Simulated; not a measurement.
All-electron atom: the antimony ion Sb+ in [Kr] 4d9.5 5s1 5p3.5 (fractional occupations, a model configuration).

Calculated with a radial shooting solver on a logarithmic mesh with Libxc functionals: scalar-relativistic Kohn-Sham, SCAN, spin-polarised, spherical densities, finite nucleus; open shells are filled with parallel spins first (spin-orbit coupling, left out, can overturn this in heavy ions); meta-GGA in the generalised Kohn-Sham scheme; Fermi nuclear charge, rms radius 4.6802 fm.

Energy parts (Ry):
part                        energy
total                 -12962.91916
kinetic                13557.87789
electron-nucleus      -31301.41319
Hartree                 5122.09306
exchange-correlation    -341.47691

Orbitals (lengths in bohr, moments of r in powers of bohr; <r^-3> diverges for s and p1/2):
| orbital | occ. | eigenvalue (Ry) | <r^-3> |
|---|---|---|---|
| 1s up | 1 | -2232.409 | - |
| 1s down | 1 | -2232.397 | - |
| 2s up | 1 | -341.8519 | - |
| 2s down | 1 | -341.8366 | - |
| 2p up | 3 | -306.7303 | 5037 |
| 2p down | 3 | -306.7128 | 5038 |
| 3s up | 1 | -68.36954 | - |
| 3s down | 1 | -68.35757 | - |
| 3p up | 3 | -56.82332 | 946.3 |
| 3p down | 3 | -56.80744 | 946.1 |
| 3d up | 5 | -39.27570 | 129.8 |
| 3d down | 5 | -39.25402 | 129.8 |
| 4s up | 1 | -12.26029 | - |
| 4s down | 1 | -12.19219 | - |
| 4p up | 3 | -8.69617 | 174.2 |
| 4p down | 3 | -8.62971 | 173.8 |
| 4d up | 5 | -3.50002 | 17.30 |
| 4d down | 4.5 | -3.41007 | 17.58 |
| 5s up | 1 | -1.80416 | - |
| 5p up | 3 | -1.09058 | 17.51 |
| 5p down | 0.5 | -0.81154 | 14.73 |

The highest occupied level is 5p down at -11.042 eV. Summed over all electrons, <r^2> = 50.38 bohr^2, which gives a Langevin (diamagnetic) susceptibility term of -39.9 x 10^-6 cm^3/mol.

Empty levels of this run are not shown, since the potential may be unsettled where no density lies.

Timing: the run behind this needed 0.22 s (wall time) on one thread (processor not recorded).
